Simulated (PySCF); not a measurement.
[PySCF: GFN2-xTB structure; PBE0/pcSseg-1 with gauge-including orbitals; non-relativistic Hamiltonian; a single conformation; gas phase; rapidly exchanging positions averaged]

Referencing at the same level of theory: $^{1}$H (σref 31.72), $^{13}$C (σref 186.93) against TMS. Acid and N–H amide carbonyl carbons lie up to 10 ppm further downfield in solution (hydrogen bonding). Shifts are as computed. Against solution values, carbons near 30 ppm lie about +3 ppm off and those near 130 ppm about +5 ppm. Of 1211 compounds with measured shifts, 218 miss one by over three times the rms of a fit or turn the order of signals round; such compounds aren't used in these exercises. OH and NH positions are gas-phase values without hydrogen bonding to other molecules.

Problem. Order these molecules by the shift of their most shielded carbon, lowest δ first.
A. C/C=C\CO
B. C=CCc1coc(F)c1O
C. O=C(O)[SiH2]C/C([SiH3])=C\F

Solution. C (10.8 ppm, allylic sp3 CH2 bonded to Si), A (16.7 ppm, allylic methyl carbon), B (31.8 ppm, sp3 CH2 on an aromatic ring).

Problem. How many $^{13}$C and $^{1}$H signals does each give (equivalence by symmetry and fast rotation, but not about amide C–N or C=N bonds)? `C/C=C\CO`, `C=Cn1nnc(OC)c1C`, `C=CCc1coc(F)c1O`, `O=C(O)[SiH2]C/C([SiH3])=C\F`

Solution. C/C=C\CO: 4 C, 5 H; C=Cn1nnc(OC)c1C: 6 C, 5 H; C=CCc1coc(F)c1O: 7 C, 6 H; O=C(O)[SiH2]C/C([SiH3])=C\F: 4 C, 5 H.

Time and hardware: 4 timed runs behind this (PBE0/pcSseg-1 NMR shielding; inputs of 13 to 19 atoms) took 13 s to 1.8 min of wall time each, on one thread of Arm Neoverse V1 or Intel Xeon Platinum 8259CL (where recorded). Some hosts were shared with other jobs.
